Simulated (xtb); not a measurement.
xtb input (GFN2-xTB):

```bash
xtb mol.xyz --gfn 2 --ohess tight --chrg -1 --uhf 0
```
mol.xyz:
```
4

F      0.01034726    -1.22772958     0.72712506
O     -0.06216737     0.75814411    -0.44153182
H      0.76442598     0.37498840     0.02920063
H     -0.74969597     0.12977893    -0.30942832
```

End of the output:

```
    mode    ω/cm⁻¹     T·S(HO)/kcal·mol⁻¹    T·S(FR)/kcal·mol⁻¹   T·S(vib)
   ------------------------------------------------------------------------
   ------------------------------------------------------------------------

   temp. (K)  partition function   enthalpy   heat capacity  entropy
                                   cal/mol     cal/K/mol   cal/K/mol   J/K/mol
 298.15  VIB   1.23                  307.045      2.854      1.447
         ROT  0.403E+04              888.752      2.981     19.476
         INT  0.496E+04             1195.797      5.835     20.922
         TR   0.218E+27             1481.254      4.968     36.739
         TOT                        2677.0510    10.8035    57.6613   241.2548

       T/K    H(0)-H(T)+PV         H(T)/Eh          T*S/Eh         G(T)/Eh
   ------------------------------------------------------------------------
    298.15    0.426615E-02    0.261830E-01    0.273967E-01   -0.121369E-02
   ------------------------------------------------------------------------
Note: The following floating-point exceptions are signalling: IEEE_DENORMAL
normal termination of xtb

         :::::::::::::::::::::::::::::::::::::::::::::::::::::
         ::                  THERMODYNAMIC                  ::
         :::::::::::::::::::::::::::::::::::::::::::::::::::::
         :: total free energy         -10.017027258320 Eh   ::
         ::.................................................::
         :: total energy              -10.015813566644 Eh   ::
         :: zero point energy           0.021916890858 Eh   ::
         :: G(RRHO) w/o ZPVE           -0.023130582535 Eh   ::
         :: G(RRHO) contrib.           -0.001213691676 Eh   ::
         :::::::::::::::::::::::::::::::::::::::::::::::::::::

optimized geometry written to: xtbopt.xyz

           -------------------------------------------------
          | TOTAL ENERGY              -10.015813566644 Eh   |
          | TOTAL ENTHALPY             -9.989630523402 Eh   |
          | TOTAL FREE ENERGY         -10.017027258320 Eh   |
          | GRADIENT NORM               0.000582493574 Eh/α |
          | HOMO-LUMO GAP              11.686210539578 eV   |
           -------------------------------------------------

------------------------------------------------------------------------
------------------------------------------------------------------------
 total:
 SCF:
 ANC optimizer:
 analytical hessian:
```

It need not be the lowest isomer of its formula.
